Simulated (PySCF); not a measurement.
Computed vibrations of La(CH3)3(NH3)

La(CH3)3(NH3) (singlet). PySCF 2.14.0, RKS PBE0, La def2-SVP with ECP46, C def2-SVP, H def2-SVP, N def2-SVP; non-relativistic Hamiltonian with scalar-relativistic core potentials where named; density fitting; no spin-orbit coupling. Central differences of gradients.

```xyz
17

La    0.0310   -0.0310    0.0295
C     1.4716    1.4703    1.4750
H     2.1491    2.1306    0.8963
H     0.8927    2.1297    2.1532
H     2.1301    0.8669    2.1328
C    -1.4703   -1.4716    1.4750
H    -2.1306   -2.1491    0.8963
H    -0.8669   -2.1301    2.1328
H    -2.1297   -0.8927    2.1532
C     1.4745   -1.4745   -1.4599
H     1.3078   -1.3078   -2.5449
H     2.5560   -1.3010   -1.2875
H     1.3010   -2.5560   -1.2875
N    -1.5606    1.5606   -1.5601
H    -2.1751    2.1751   -1.0225
H    -1.0241    2.1759   -2.1749
H    -2.1759    1.0241   -2.1749
```

Run from Python with OMP_NUM_THREADS=4. Where DIIS fails, smearing, a level shift and second-order steps follow.
It took 5 min on 4 threads of Arm Neoverse V1 (shared host).

(1) What are the harmonic wavenumbers and infrared intensities?

(2) Is this a minimum?

Answers

(1) Modes are labelled in Cs; negative numbers are unstable modes, those under 60 cm⁻¹ near the noise; a finer grid moves soft modes by up to 10 cm⁻¹.
```tsv
cm⁻¹	km/mol	symmetry
-92	–	a''
-81	–	a''
-79	–	a'
41	0.6	a''
45	0.7	a'
46	0.1	a''
70	12.6	a'
89	1.2	a''
92	1.3	a'
240	0.5	a'
290	3.9	a'
305	1.4	a''
319	0.6	a''
356	45.5	a'
368	45.1	a''
369	43.6	a'
399	49.1	a'
421	22.8	a'
424	15.1	a''
442	117.2	a'
443	124.7	a''
1113	6.8	a'
1117	5.8	a''
1119	3.3	a'
1191	154.9	a'
1404	1.8	a''
1405	0.2	a''
1408	6.6	a'
1408	1.3	a''
1411	1.6	a'
1412	3.4	a'
1639	24.5	a'
1639	24.4	a''
2977	29.4	a'
2979	31.2	a''
2981	6.7	a'
3066	35.1	a'
3073	8.2	a''
3074	57.6	a'
3074	11.6	a''
3075	54.9	a'
3080	28.9	a''
3491	20.7	a'
3610	35.6	a'
3610	35.6	a''
```

(2) No: 3 unstable; the lowest moves the atoms so:
```
La   0.00  0.00  0.00
C    0.01  0.00 -0.01
H    0.02 -0.01 -0.01
H    0.01  0.01 -0.02
H    0.00  0.00  0.00
C    0.00  0.01  0.01
H   -0.01  0.02  0.01
H    0.00  0.00  0.00
H    0.01  0.01  0.02
C   -0.01 -0.01  0.00
H   -0.01 -0.01  0.00
H   -0.01 -0.01  0.00
H   -0.01 -0.01  0.00
N    0.00  0.00  0.00
H   -0.41 -0.41  0.00
H    0.00  0.41  0.41
H    0.41  0.00 -0.41
```
